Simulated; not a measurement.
Reactions of ClH₄PSi, SMILES `P[SiH2]Cl`.

Isolated molecules relaxed with PBE0-D4/def2-TZVP; ΔE leaves out vibrations. CBS: MP2 limit from def2 TZ/QZ plus the TZ coupled-cluster correction, frozen cores. This one scheme is used for every species. DFT in def2-TZVPP. For Br, Se outer-core shells are correlated without core-valence functions, which leaves a few kJ/mol of doubt a bond. Scalar relativity is left out up to krypton. Each species was taken in one conformer, which may not be the lowest.

```
                                                          reaction  r2SCAN-D4 (kJ/mol)  CCSD(T)/CBS(def2) (kJ/mol)
                          `P[SiH2]Cl` + CH₃NH₂ → `NC[SiH2]P` + HCl                 108                         105
`P[SiH2]Cl` + `[SeH][SiH2][SeH]` → `P[Se][SiH2][SeH]` + `[SiH3]Cl`                   7                           3
                            `P[SiH2]Cl` + HBr → `Cl[SiH2]Br` + PH₃                 -71                         -74
                                `P[SiH2]Cl` + H₂ → `[SiH3]P` + HCl                  78                          75
         `P[SiH2]Cl` + `CO[SiH](F)S` → `CO[SiH](F)S[SiH2]Cl` + PH₃                 -49                         -50
                        `P[SiH2]Cl` + H₂Se → `Cl[SiH2][SeH]` + PH₃                 -36                         -40
                   `P[SiH2]Cl` + silanol → `[SiH3]OP` + `[SiH3]Cl`                  42                          36
                              `P[SiH2]Cl` + NH₃ → `N[SiH2]P` + HCl                  55                          54
                                     `P[SiH2]Cl` → PH₃ + `[SiH]Cl`                 233                         216
                           `P[SiH2]Cl` + CH₃OH → `CO[SiH2]P` + HCl                   6                           4
```

Largest T1 diagnostic: 0.013, for `[SiH]Cl`.

Wall-clock times of runs on species here (2 to 13 atoms): PBE0-D4/def2-TZVPP single point (23 runs), 0.05 to 19 s each on 2 to 4 threads, plus one NVIDIA H100 GPU for one of the runs; PBE0-D4/def2-TZVP vibrational analysis (20 runs), 0.15 s to 7.7 min each on 2 to 4 threads. They ran on various AMD EPYC, Arm Neoverse and Intel Xeon processors (where recorded). Some hosts and some GPUs were shared, and the program was a development build.
